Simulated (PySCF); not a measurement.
The vertical singlet excitations below were computed for one of the candidates. Theory: TDDFT PBE0/def2-SVPD, vertical, gas phase, core orbitals frozen in the response (PySCF 2.14.0, density-fitted response routines). Geometries: GFN2-xTB, one conformer each.

```csv
state,E (eV),f
S1,4.09,0.0002
S2,5.43,0.0085
S3,5.87,0.023
S4,6.07,0.033
S5,6.15,0.105
S6,6.27,0.0097
```

Triplets computed (Tamm–Dancoff): 3.47, 4.98 eV.

Question: Which candidate is it? All have the formula C6H7NO2.
A. `NC(=O)[C@@]12C[C@@H]1[C@@H]2C=O`
B. `CC[C@@H]1OC(=O)[C@@H]1C#N`
C. `N#C[C@H]1CCCOC1=O`

Answer: A. Its S1, at 4.09 eV, is the lowest among the candidates; the nearest of the others has S1 at 5.55 eV. S1 is HOMO→LUMO (90%). Löwdin shares by element: HOMO oxygen 38% or more, carbon 32% or more (atoms not listed hold the other 30%); LUMO carbon 51% or more, oxygen 33% or more (atoms not listed hold the other 16%). At the same level the other candidates give, for their lowest levels:
- `N#C[C@H]1CCCOC1=O`: 5.55 eV (f 0.006); 7.14 eV (f 0.003); 7.30 eV (f 0.042); 7.58 eV (f 0.027); 7.60 eV (f 0.011); T1 5.00 eV; HOMO -8.36, LUMO -0.71 eV
- `CC[C@@H]1OC(=O)[C@@H]1C#N`: 5.90 eV (f 0.002); 7.14 eV (f 0.014); 7.59 eV (f 0.005); 7.61 eV (f 0.014); 7.79 eV (f 0.057); T1 5.36 eV; HOMO -8.79, LUMO -0.77 eV

Conformer computed: `[NH2:1][C:2](=[O:3])[C@@:4]12[CH2:5][C@@H:6]1[C@@H:7]2[CH:8]=[O:9]`: N1–C2–C4–C5 173°, C6–C7–C8–O9 155°, H–N1–C2–O3 4°, H–N1–C2–O3 172°.

Run times: 3 timed runs behind this (TDDFT PBE0/def2-SVPD; inputs of 16 atoms) took 52 to 86 s of wall time each, on one thread of various Arm Neoverse processors. The hosts were shared with other jobs.
